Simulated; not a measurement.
The polonium ion Po34+, 50 electrons, occupied as [Kr] 4d10 4f4.

Calculated with a radial shooting solver on a logarithmic mesh with Libxc functionals: Dirac Kohn-Sham, PBE, spin-unpolarised, spherical densities, finite nucleus; open shells fill j = l - 1/2 first; Fermi nuclear charge, rms radius 5.5628 fm.

Energy parts (eV):
| part | energy |
|---|---|
| total | -588375.42 |
| kinetic | 693177.59 |
| electron-nucleus | -1428813.48 |
| Hartree | 156929.69 |
| exchange-correlation | -9669.22 |

Orbitals (lengths in bohr, moments of r in powers of bohr):
| orbital | occ. | eigenvalue (eV) | <r> |
|---|---|---|---|
| 1s1/2 | 2 | -94311.27 | 0.01554 |
| 2s1/2 | 2 | -18053.30 | 0.06469 |
| 2p1/2 | 2 | -17410.68 | 0.05292 |
| 2p3/2 | 4 | -14954.86 | 0.06209 |
| 3s1/2 | 2 | -5338.776 | 0.1676 |
| 3p1/2 | 2 | -5048.165 | 0.1581 |
| 3p3/2 | 4 | -4491.767 | 0.1745 |
| 3d3/2 | 4 | -4016.510 | 0.1513 |
| 3d5/2 | 6 | -3898.992 | 0.1562 |
| 4s1/2 | 2 | -2113.253 | 0.3537 |
| 4p1/2 | 2 | -1985.192 | 0.3515 |
| 4p3/2 | 4 | -1827.686 | 0.3795 |
| 4d3/2 | 4 | -1620.433 | 0.3721 |
| 4d5/2 | 6 | -1588.786 | 0.3802 |
| 4f5/2 | 4 | -1329.958 | 0.3560 |
| 4f7/2 | 0 | -1321.240 | 0.3595 |

The highest occupied level is 4f5/2 at -1330.0 eV. The density falls to 0.001 e/bohr^3 at r = 1.09 bohr. The electron density at the nucleus is 3.213e+06 e/bohr^3.

The calculation behind this took 0.12 s of wall time on one thread (processor not recorded).
